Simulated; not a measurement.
`CS[SiH](O)S` + CH₃OH → `CO[SiH](O)S` + CH₃SH  (ligand exchange at the Si–S bond)

Computed with an electronic-structure code on PBE0-D4/def2-TZVP structures; ΔE is electronic, products minus reactants. CCSD(T)/CBS adds triple-zeta CCSD(T) − MP2 to the extrapolated MP2 energy (def2 sets, frozen cores). This one scheme is used for every species. DFT in def2-TZVPP. Each species was taken in one conformer, which may not be the lowest.

```
             level  ΔE (kJ/mol)  difference from CCSD(T)/CBS
            PBE-D4        -29.7                         13.9
         r2SCAN-D4        -41.8                          1.8
           ωB97M-V        -46.1                         -2.5
              PBE0        -36.8                          6.8
     HF/def2-TZVPP        -64.7                        -21.1
   CCSD/def2-TZVPP        -51.7                         -8.1
CCSD(T)/def2-TZVPP        -47.9                         -4.3
     HF/def2-QZVPP        -66.2                        -22.6
      HF/CBS(def2)        -66.5                        -22.9
    CCSD/CBS(def2)        -47.4                         -3.8
       CCSD(T)/CBS        -43.6                            0
```

Largest T1 diagnostic among the species: 0.011.

In def2-TZVPP, CCSD(T) changes the Hartree–Fock value by +16.8 kJ/mol (the triples alone add +3.8 kJ/mol) and MP2 changes it by +21.1 kJ/mol. The D4 term adds +4.6 kJ/mol with B3LYP and +2.4 kJ/mol with PBE0; it sums over pairs of atoms, weighted by their polarisabilities, and B3LYP, whose exchange is more repulsive, gets the larger term. From PBE to PBE0 (25 % exact exchange), in def2-TZVPP and without D4, ΔE moves by −4.3 kJ/mol.

B3LYP here is the variant with VWN-RPA as its local correlation; programs differ in this.

CCSD(T)/CBS has its own doubt, a few kJ/mol and more with outer-core shells, so smaller differences from it don't rank the levels.

Wall-clock times of runs on species here (6 to 11 atoms): PBE-D4/def2-TZVPP single point (4 runs), 0.4 to 3.1 s each; B97M-V/def2-TZVPP single point (2 runs), 0.9 to 4.3 s each; wB97M-V/def2-TZVPP single point (4 runs), 1.1 to 14 s each; PBE0-D4/def2-TZVP vibrational analysis (2 runs), 7.5 to 29 s each; PBE0-D4/def2-TZVP relaxation (4 runs), 2.7 s to 2.1 min each; CCSD(T)/def2-TZVPP single point (4 runs), 1.4 s to 3.3 min each. They ran on 2 to 4 threads of Arm Neoverse V1 or Intel Xeon 6975P-C (where recorded). Some hosts were shared, so the times are rough. The program was a development build.
